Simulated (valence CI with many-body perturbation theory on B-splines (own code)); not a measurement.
**Forbidden lines of Hs⁷⁶⁺**

Method: configuration interaction combined with many-body perturbation theory (CI+MBPT): four valence electrons over a frozen Dirac-Fock core [Ar] 3d10, a basis of 11 s, 11 p, 10 d, 8 f, 5 g, 2 h functions for each j, with the one-electron correlation potential Σ1, the two-electron term Σ2, the three-electron term Σ3, Breit, model QED; selected CI, second order for the rest, scaled by the run's own slope (own B-spline code, finite nucleus).

The last digits are not significant, and no measured levels were compared; by estimate large intervals hold to a few tenths of a per cent, small ones and those within an open d or f shell to about a per cent. Among the levels kept, up to 580 cm⁻¹ of a level comes from second order outside the variational space, and about a tenth of that is noise between levels of different J, which matters for small intervals.

Lines 1 to 19 of 19 in falling wavelength, among levels below 2636.8 eV, chosen from the decays that carry over 1 % of a level's rate. Wavelengths and rates use the calculated energies. Electric multipoles are in the length gauge, E1 and E2 with the static RPA response of the core. S is in atomic units (e²a₀⁴ for E2 and M2, e²a₀⁶ for E3), for M1 in squared Bohr magnetons. Weak lines are less certain than strong ones. Lines between different terms over intervals too small for the method are left out, as are lines whose strength nearly cancels.

Levels are named by their leading jj configuration (3d3/2^4 stands for four electrons in 3d with j = 3/2), which in mixed levels can hold well under half, so a name can repeat and another be missing. Letters in brackets count levels of one name in rising energy.

```
λ vac (nm)                           Upper                   Lower  Type   A (s⁻¹)  S (a.u.)
     1.698  (4s 4p1/2 4p3/2 4d5/2) J=4 [a]  (4s 4p1/2^2 4d5/2) J=3    M1  1.92e+09  3.13e+00
     1.657      (4s 4p1/2 4p3/2 4d5/2) J=5  (4s 4p1/2^2 4d5/2) J=3    E2  4.92e+08  6.03e-03
     1.647          (4s^2 4p3/2 4d5/2) J=4  (4s^2 4p1/2 4d5/2) J=3    M1  1.85e+09  2.76e+00
     1.647          (4s^2 4p3/2 4d5/2) J=4  (4s^2 4p1/2 4d5/2) J=3    E2  2.19e+08  2.13e-03
     1.641          (4s^2 4p3/2 4d5/2) J=4  (4s^2 4p1/2 4d5/2) J=2    E2  4.02e+08  3.85e-03
     1.627          (4s^2 4p1/2 4p3/2) J=1      (4s^2 4p1/2^2) J=0    M1  2.43e+09  1.16e+00
     1.613          (4s^2 4p1/2 4p3/2) J=2      (4s^2 4p1/2^2) J=0    E2  5.46e+08  2.66e-03
     1.612              (4s^2 4p3/2^2) J=2  (4s^2 4p1/2 4p3/2) J=2    M1  1.80e+09  1.40e+00
     1.612              (4s^2 4p3/2^2) J=2  (4s^2 4p1/2 4p3/2) J=2    E2  1.03e+09  5.01e-03
     1.598              (4s^2 4p3/2^2) J=2  (4s^2 4p1/2 4p3/2) J=1    M1  1.82e+09  1.37e+00
     1.582              (4s^2 4p3/2^2) J=0  (4s^2 4p1/2 4p3/2) J=2    E2  1.49e+09  1.32e-03
     1.569              (4s^2 4p3/2^2) J=0  (4s^2 4p1/2 4p3/2) J=1    M1  3.91e+09  5.60e-01
     1.007      (4s 4p1/2 4d3/2 4d5/2) J=5  (4s^2 4p1/2 4d5/2) J=3    E2  3.93e+09  4.00e-03
     1.000      (4s 4p1/2 4p3/2 4d3/2) J=4  (4s^2 4p1/2 4p3/2) J=2    E2  5.26e+09  4.23e-03
    0.9925          (4s 4p1/2^2 4d3/2) J=2      (4s^2 4p1/2^2) J=0    E2  6.15e+09  2.65e-03
    0.9907           (4p1/2^2 4d3/2^2) J=2  (4s 4p1/2^2 4d3/2) J=2    E2  1.26e+10  5.37e-03
    0.9850           (4p1/2^2 4d3/2^2) J=2  (4s 4p1/2^2 4d3/2) J=1    E2  5.90e+09  2.44e-03
    0.9777           (4p1/2^2 4d3/2^2) J=0  (4s 4p1/2^2 4d3/2) J=2    E2  1.93e+10  1.54e-03
    0.8236          (4s^2 4p1/2 4f5/2) J=2      (4s^2 4p1/2^2) J=0    E2  1.92e+10  3.25e-03
```

Cost: the calculation behind this took 2.1 min of wall time on one thread of Intel Xeon Platinum 8488C (Sapphire Rapids). The host was shared, so the time is rough.
